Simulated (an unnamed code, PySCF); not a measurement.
Input for PySCF:
```python
from pyscf import gto, scf, dft

mol = gto.M(
    atom='''
N    -1.11207951    0.18770142   -0.08796653
N    -0.06669695   -0.37241031    0.09662560
O     1.03142941    0.16162027   -0.00757669
''',
    basis='cc-pvdz',
    spin=2,
    verbose=4,
)

mf = dft.UKS(mol)
mf.xc = 'wb97x'
mf.grids.atom_grid = (99, 590)
mf.grids.prune = None
mf.kernel()
```

### Question
Give the equivalent unnamed-code input.

### Answer
One answer among several that fit: 
Unnamed-code input:
```yaml
crystal:
  periodic: [false, false, false]
  atoms:
    - {symbol: N, position_ang: [-1.11207951, 0.18770142, -0.08796653]}
    - {symbol: N, position_ang: [-0.06669695, -0.37241031, 0.09662560]}
    - {symbol: O, position_ang: [1.03142941, 0.16162027, -0.00757669]}
basis:
  gaussian:
    orbitals: cc-pVDZ
hamiltonian:
  xc: {name: wB97X}
magnetization: {spin_polarized: true, initial_magnetization: 2}
accuracy: high
```

Both were run: PySCF gave -184.517910 Eh and the unnamed code -184.517910 Eh, 0.000 mEh apart.
